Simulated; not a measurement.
`C=CBCI` + `FCC=[Se]` → `C=CBC=[Se]` + `FCCI`  (formal exchange of groups at a B–C bond)

Isolated molecules relaxed with PBE0-D4/def2-TZVP; ΔE leaves out vibrations. CCSD(T)/CBS is the MP2 limit (def2-TZVPP, def2-QZVPP) plus CCSD(T) − MP2 in def2-TZVPP, frozen cores. Functionals use def2-TZVPP. B3LYP here is the variant with VWN-RPA as its local correlation; programs differ in this. HSE06 is defined as in plane-wave codes. Elements past krypton have def2 core potentials. For I, Se outer-core shells are correlated without core-valence functions, which leaves a few kJ/mol of doubt a bond. Scalar relativity is left out up to krypton. Each species was taken in one conformer, which may not be the lowest. Close contacts that the SMILES don't draw, and that count in the energies: I···B 2.67 Å in `C=CBCI`.

```json
{"level": "B3LYP-D4", "ΔE (kJ/mol)": "6.9", "difference from CCSD(T)/CBS": "0.0"}
{"level": "r2SCAN0-D4", "ΔE (kJ/mol)": "10.4", "difference from CCSD(T)/CBS": "3.5"}
{"level": "HSE06-D4", "ΔE (kJ/mol)": "10.4", "difference from CCSD(T)/CBS": "3.5"}
{"level": "BHLYP-D4", "ΔE (kJ/mol)": "9.5", "difference from CCSD(T)/CBS": "2.6"}
{"level": "ωB97M-V", "ΔE (kJ/mol)": "11.0", "difference from CCSD(T)/CBS": "4.1"}
{"level": "revPBE", "ΔE (kJ/mol)": "5.8", "difference from CCSD(T)/CBS": "-1.1"}
{"level": "BLYP", "ΔE (kJ/mol)": "3.6", "difference from CCSD(T)/CBS": "-3.3"}
{"level": "r2SCAN", "ΔE (kJ/mol)": "7.4", "difference from CCSD(T)/CBS": "0.5"}
{"level": "B3LYP", "ΔE (kJ/mol)": "6.9", "difference from CCSD(T)/CBS": "0.0"}
{"level": "r2SCANh", "ΔE (kJ/mol)": "8.8", "difference from CCSD(T)/CBS": "1.9"}
{"level": "r2SCAN0", "ΔE (kJ/mol)": "10.4", "difference from CCSD(T)/CBS": "3.5"}
{"level": "RPA@PBE/def2-TZVPP", "ΔE (kJ/mol)": "6.9", "difference from CCSD(T)/CBS": "0.0"}
{"level": "CCSD/def2-SVP", "ΔE (kJ/mol)": "8.6", "difference from CCSD(T)/CBS": "1.7"}
{"level": "CCSD(T)/def2-SVP", "ΔE (kJ/mol)": "7.2", "difference from CCSD(T)/CBS": "0.3"}
{"level": "CCSD/def2-TZVPP", "ΔE (kJ/mol)": "9.1", "difference from CCSD(T)/CBS": "2.2"}
{"level": "CCSD(T)/def2-TZVPP", "ΔE (kJ/mol)": "8.3", "difference from CCSD(T)/CBS": "1.4"}
{"level": "CCSD(T)/CBS", "ΔE (kJ/mol)": "6.9", "difference from CCSD(T)/CBS": "0"}
```

Largest T1 diagnostic among the species: 0.017.

Leaving LDA and LC-ωPBE aside and taking each functional with its dispersion term where it has one, the values, not all of them listed here, spread over 7.4 kJ/mol, from BLYP-D4 to ωB97M-V. LDA lies +3.7 kJ/mol from PBE without D4. From BLYP to BHLYP (50 % exact exchange), in def2-TZVPP and without D4, ΔE moves by +5.6 kJ/mol.

CCSD(T)/CBS has its own doubt, a few kJ/mol and more with outer-core shells, so smaller differences from it don't rank the levels.

Wall times of runs on species here (7 to 11 atoms): BLYP-D4/def2-TZVPP single point (4 runs), 1.7 to 2.6 s each on 2 to 4 threads; HSE06-D4/def2-TZVPP single point, 3.3 s on 2 threads; B3LYP-D4/def2-TZVPP single point (4 runs), 3.8 to 5.5 s each on 2 to 4 threads; B97M-V/def2-TZVPP single point (4 runs), 5.5 to 12 s each on 2 to 4 threads; MP2/def2-QZVPP single point (4 runs), 19 to 27 s each on 2 to 4 threads; PBE0-D4/def2-TZVP vibrational analysis (4 runs), 1.8 to 2.6 min each on 2 to 4 threads. They ran on various Arm Neoverse and Intel Xeon processors (where recorded). Some hosts were shared, and the program was a development build.
